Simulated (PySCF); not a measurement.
All runs: PySCF with density fitting, gas phase, non-relativistic, closed shells, each molecule at its own PBE0-D3(BJ)/def2-TZVP geometry. Shieldings use GIAOs. Starting from B97-2/pcSseg-2, one thing was changed at a time: the functional to KT3, the functional to PBE0, the functional to wB97X-D.

Changes against B97-2/pcSseg-2 in 7 molecules:

| molecule | changed to | mean 17O shielding (ppm) | HOMO energy (eV) | mean 1H shielding (ppm) | mean 13C shielding (ppm) |
| --- | --- | --- | --- | --- | --- |
| C1CCOCC1 | KT3 | -19.5 | +1.07 | -0.12 | -3.4 |
| C1CCOCC1 | PBE0 | +1.6 | -0.27 | -0.11 | +0.6 |
| C1CCOCC1 | wB97X-D | +7.4 | -2.16 | +0.04 | +1.3 |
| CCC(=O)CC | KT3 | +35.5 | +1.11 | -0.02 | +0.3 |
| CCC(=O)CC | PBE0 | -16.9 | -0.29 | -0.10 | 0.0 |
| CCC(=O)CC | wB97X-D | -17.4 | -2.19 | +0.01 | -0.3 |
| CC(C)(C)C=O | KT3 | +36.9 | +1.09 | +0.01 | +0.5 |
| CC(C)(C)C=O | PBE0 | -19.3 | -0.28 | -0.10 | -0.3 |
| CC(C)(C)C=O | wB97X-D | -22.4 | -2.18 | 0.00 | -0.7 |
| CC(=O)c1ccoc1 | KT3 | +18.8 | +0.98 | +0.05 | +5.6 |
| CC(=O)c1ccoc1 | PBE0 | -10.6 | -0.25 | -0.14 | -1.9 |
| CC(=O)c1ccoc1 | wB97X-D | -8.8 | -2.04 | -0.03 | -3.2 |
| C=COC(C)C | KT3 | -13.0 | +0.90 | +0.01 | +1.0 |
| C=COC(C)C | PBE0 | -1.8 | -0.27 | -0.12 | -0.4 |
| C=COC(C)C | wB97X-D | +6.0 | -2.12 | -0.02 | -0.9 |
| CCCCC=O | KT3 | +39.3 | +1.12 | -0.04 | -0.5 |
| CCCCC=O | PBE0 | -20.2 | -0.28 | -0.11 | -0.2 |
| CCCCC=O | wB97X-D | -22.2 | -2.19 | +0.03 | +0.1 |
| CC(=O)c1ccco1 | KT3 | +20.0 | +0.92 | +0.07 | +5.8 |
| CC(=O)c1ccco1 | PBE0 | -10.7 | -0.24 | -0.14 | -1.9 |
| CC(=O)c1ccco1 | wB97X-D | -9.9 | -1.99 | -0.04 | -3.3 |

For `CC(=O)C(C)C` the B97-2/pcSseg-2 run gave mean 17O shielding -301.5 ppm, HOMO energy -6.82 eV, mean 1H shielding 30.11 ppm, mean 13C shielding 118.0 ppm. The changed runs lost their labels:

| run | mean 17O shielding (ppm) | HOMO energy (eV) | mean 1H shielding (ppm) | mean 13C shielding (ppm) |
| --- | --- | --- | --- | --- |
| A | -319.7 | -9.00 | 30.12 | 117.5 |
| B | -266.4 | -5.71 | 30.10 | 118.4 |
| C | -319.0 | -7.10 | 30.00 | 117.7 |

Question: Which run belongs to which change?

Answer: A: wB97X-D; B: KT3; C: PBE0.

| run | change of mean 17O shielding (ppm), here / mean of the others | change of HOMO energy (eV), here / mean of the others | change of mean 1H shielding (ppm), here / mean of the others | change of mean 13C shielding (ppm), here / mean of the others | next best match |
| --- | --- | --- | --- | --- | --- |
| A | -18.2 / -9.6 | -2.18 / -2.12 | +0.01 / 0.00 | -0.5 / -1.0 | PBE0 |
| B | +35.1 / +16.9 | +1.11 / +1.03 | -0.01 / -0.01 | +0.4 / +1.3 | PBE0 |
| C | -17.5 / -11.1 | -0.28 / -0.27 | -0.11 / -0.12 | -0.3 / -0.6 | KT3 |

Each run is given to the change whose mean effect on the other molecules lies nearest, every quantity measured in units of its scatter between molecules.

Question: Would one quantity have been enough? Give each run to the change with the nearest mean effect on that quantity alone.

Answer: HOMO energy: 3 of 3 runs rightly; mean 1H shielding: 3 of 3 runs rightly; mean 17O shielding: 2 of 3 runs rightly; mean 13C shielding: 2 of 3 runs rightly.

Only sets that this rule tells apart clearly are shown.

Wall time of the runs with 14 to 16 atoms in the input: B97-2/pcSseg-2 NMR shielding (8 runs), 42 to 83 s each; PBE0/pcSseg-2 NMR shielding (8 runs), 46 to 95 s each; wB97X-D/pcSseg-2 NMR shielding (8 runs), 58 s to 1.8 min each; KT3/pcSseg-2 NMR shielding (8 runs), 62 s to 1.7 min each. They ran on one thread of various Arm Neoverse and Intel Xeon processors. The times give a sense of scale, and aren't a controlled comparison. The hosts were shared, so the times are rough.
